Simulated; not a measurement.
The nobelium ion No12+, 90 electrons, occupied as [Rn] 5f4 (the NIST ground configuration).

All-electron calculation, Dirac Kohn-Sham, relativistic LDA (MacDonald-Vosko exchange, VWN5 correlation), spin-unpolarised, spherical densities, finite nucleus; open shells fill j = l - 1/2 first; Fermi nuclear charge, rms radius 5.9 fm (estimated from 0.836 A^(1/3) + 0.57 fm). Program: a radial shooting solver on a logarithmic mesh with Libxc functionals.

Energy parts (eV):
part                       energy
total                  -995886.29
kinetic                1293932.47
electron-nucleus      -2621605.54
Hartree                 344112.48
exchange-correlation    -12325.70

Orbitals (lengths in bohr, moments of r in powers of bohr):
| orbital | occ. | eigenvalue (eV) | <r> |
|---|---|---|---|
| 1s1/2 | 2 | -148453.4 | 0.01169 |
| 2s1/2 | 2 | -29099.14 | 0.04811 |
| 2p1/2 | 2 | -28218.58 | 0.03829 |
| 2p3/2 | 4 | -21848.85 | 0.04991 |
| 3s1/2 | 2 | -7769.981 | 0.1259 |
| 3p1/2 | 2 | -7356.939 | 0.1174 |
| 3p3/2 | 4 | -5847.706 | 0.1381 |
| 3d3/2 | 4 | -5201.392 | 0.1183 |
| 3d5/2 | 6 | -4913.986 | 0.1242 |
| 4s1/2 | 2 | -2271.457 | 0.2709 |
| 4p1/2 | 2 | -2077.202 | 0.2674 |
| 4p3/2 | 4 | -1662.264 | 0.3066 |
| 4d3/2 | 4 | -1356.485 | 0.2993 |
| 4d5/2 | 6 | -1283.129 | 0.3104 |
| 4f5/2 | 6 | -878.6782 | 0.2914 |
| 4f7/2 | 8 | -857.8917 | 0.2967 |
| 5s1/2 | 2 | -710.2964 | 0.5431 |
| 5p1/2 | 2 | -627.8861 | 0.5563 |
| 5p3/2 | 4 | -514.3651 | 0.6323 |
| 5d3/2 | 4 | -391.9012 | 0.6754 |
| 5d5/2 | 6 | -374.1812 | 0.6984 |
| 5f5/2 | 4 | -230.6267 | 0.8132 |
| 5f7/2 | 0 | -226.9686 | 0.8257 |
| 6s1/2 | 2 | -268.1267 | 1.064 |
| 6p1/2 | 2 | -237.3267 | 1.123 |
| 6p3/2 | 4 | -207.4803 | 1.260 |
| 6d3/2 | 0 | -164.1670 | 1.421 |
| 6d5/2 | 0 | -159.7798 | 1.459 |
| 7s1/2 | 0 | -137.5265 | 1.882 |

The highest occupied level is 6p3/2 at -207.48 eV. The configuration is held as typed, so some empty levels lie below it. For comparison, the ionisation energy in NIST's Atomic Spectra Database is 246 eV (theoretical). In exact Kohn-Sham theory the highest level is minus the ionisation energy, but local and semilocal functionals leave it too shallow, through self-interaction and a potential that decays too fast; potentials with the right tail come closer. The density falls to 0.001 e/bohr^3 at r = 2.49 bohr. The electron density at the nucleus is 1.42e+07 e/bohr^3. Summed over all electrons, <r^2> = 27.50 bohr^2, which gives a Langevin (diamagnetic) susceptibility term of -21.8 x 10^-6 cm^3/mol.

Beside tabulated values, note that spin-unpolarised runs miss the spin-polarisation part of the exchange energy of open shells.

Timing: the calculation behind this needed 0.17 s on one thread (processor not recorded).
